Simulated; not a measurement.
A run on `C[N]=[Nb]([OH])([OH])[OH]` with other settings.

```yaml
crystal:
  periodic: [false, false, false]
  atoms:
    - {symbol: C, position_ang: [-0.328048, -1.929323, 0.596130]}
    - {symbol: N, position_ang: [-0.094531, -0.592185, 0.183793]}
    - {symbol: Nb, position_ang: [0.191088, 1.055693, -0.324060]}
    - {symbol: O, position_ang: [1.949481, 1.164271, -1.064306]}
    - {symbol: O, position_ang: [-1.118022, 1.516809, -1.637507]}
    - {symbol: O, position_ang: [0.036321, 2.193011, 1.203729]}
    - {symbol: H, position_ang: [0.534399, -2.568299, 0.374509]}
    - {symbol: H, position_ang: [-1.198849, -2.354754, 0.084314]}
    - {symbol: H, position_ang: [-0.515368, -1.983793, 1.674638]}
    - {symbol: H, position_ang: [2.611358, 0.481758, -1.170524]}
    - {symbol: H, position_ang: [-1.830403, 0.991102, -1.999966]}
    - {symbol: H, position_ang: [-0.160326, 1.970511, 2.113148]}
basis:
  gaussian: {orbitals: x2c-TZVPPall}
magnetization: {spin_polarized: true, initial_magnetization: 0}
hamiltonian: {xc: {name: PBE0-DH}}
output: {forces: true}
```

```sh
$ dft run in.yaml --threads 4 --pin off --events-out ev --progress --plain --max-ram 11315MiB
```

Shortened log:

```
Functional definition: PBE0-DH
2033 factors; integrals over basis functions are off by at most 9.9e-4 eV
mean field evaluation 1: about -112669.5444 eV, gradient 7.1e1 eV
mean field evaluation 2: about -112669.6331 eV, gradient 7.1e1 eV
mean field evaluation 4: about -112684.0192 eV, gradient 2.8e1 eV
mean field evaluation 8: about -112686.7997 eV, gradient 4.1e-1 eV
mean field evaluation 16: about -112686.8266 eV, gradient 2.5e-4 eV
mean field -112686.82664717 eV, -4141.1644974089 hartree, gradient 8.0e-6 eV, S^2 0.000000; 0 other end points of the search recorded, 0 dependent functions left out
19 core orbitals not correlated: weight in the atoms' cores, before any rotation towards them, 1.000 or more for the frozen orbitals, at most 0.000 for the correlated occupied ones
reference -112686.82668577 eV, -4141.1644988275 hartree; 23, 23 occupied and 276, 276 virtual orbitals, 2033 factors
second order -53.83462515 eV of doubles, -0.00000000 eV of singles
Total energy: -112693.55601391 eV, -4141.4117970755 hartree
Relativity: scalar
Atom 0 at    -0.328048    -1.929323     0.596130 Å, force    -0.030093    -0.170911     0.052726 eV/Å
Atom 1 at    -0.094531    -0.592185     0.183793 Å, force     0.043004     0.243871    -0.075249 eV/Å
Atom 2 at     0.191088     1.055693    -0.324060 Å, force    -0.032545    -0.184928     0.057047 eV/Å
Atom 3 at     1.949481     1.164271    -1.064306 Å, force     0.072560    -0.202639     0.018820 eV/Å
Atom 4 at    -1.118022     1.516809    -1.637507 Å, force    -0.117522    -0.180272    -0.017434 eV/Å
Atom 5 at     0.036321     2.193011     1.203729 Å, force    -0.045904    -0.138378     0.159274 eV/Å
Atom 6 at     0.534399    -2.568299     0.374509 Å, force    -0.127108     0.117333     0.027489 eV/Å
Atom 7 at    -1.198849    -2.354754     0.084314 Å, force     0.135891     0.083992     0.071547 eV/Å
Atom 8 at    -0.515368    -1.983793     1.674638 Å, force     0.031987     0.027958    -0.169828 eV/Å
Atom 9 at     2.611358     0.481758    -1.170524 Å, force    -0.219039     0.200922     0.041052 eV/Å
Atom 10 at    -1.830403     0.991102    -1.999966 Å, force     0.228323     0.151018     0.124228 eV/Å
Atom 11 at    -0.160326     1.970511     2.113148 Å, force     0.060446     0.052035    -0.289670 eV/Å
Dipole moment:    -0.114227    -0.659658     0.203265 e Å
```

Hardware: 4 threads of an Intel Xeon 6975P-C on a shared host. Wall time 34 s, peak host memory 1.9 GiB.
